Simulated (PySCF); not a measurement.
**What settings do to a single point of ThS2**

The sound run of ThS2 (singlet) uses PySCF 2.14.0, RKS BP86, Th Stuttgart RSC 1997 with ECP60, S def2-SVP; non-relativistic Hamiltonian with scalar-relativistic core potentials where named; density fitting; no spin-orbit coupling, grid (50, 194), threshold 1e-8 Eh and 55 cycles, at the relaxed geometry:

```xyz
3

Th    0.7719   -0.0046    0.0000
S    -0.6015    0.0036    1.9892
S    -0.6015    0.0036   -1.9892
```

There Th1 has a Mulliken charge of 0.35 e and the dipole about the centre of mass is 7.49 D. Each run below changes one thing and starts from free metal ions and neutral atoms unless it says otherwise; with 55 cycles, smearing, a level shift and second-order steps follow where DIIS fails, and their cycles count. Energy shifts count from the sound run. On f atoms grids over 110 angular points are at least (60, 302).

```tsv
change	outcome	cycles	energy shift (eV)	largest force component (eV/Å)	charge on Th1 (e)	dipole about the centre of mass (D)
spin (2S) set to 3, limit 60 cycles	refused	–	–	–	–	–
all coordinates × 0.94	converged	12	0.54	4.89	0.31	6.82
start from the bare core Hamiltonian, limit 63 cycles	not converged	63	–	–	–	–
grid (99, 590)	converged	13	0.0059	0.01	0.35	7.49
```

(1) How does the run with this change end: threshold 1e-05?

Forces carry noise of the integration grid, about 0.01 to 0.03 eV/Å.

## Answers

(1) outcome converged, cycles 12, energy shift (eV) 0.0000, largest force component (eV/Å) 0.00, charge on Th1 (e) 0.35, dipole about the centre of mass (D) 7.49.

Time and hardware: 7 of the runs behind this (PySCF; inputs of 3 atoms; 1 unconverged or failed) lasted 6.6 to 48 s of wall time each (median 13 s), on 2 threads of Arm Neoverse V2. The hosts were shared, so the times are rough.
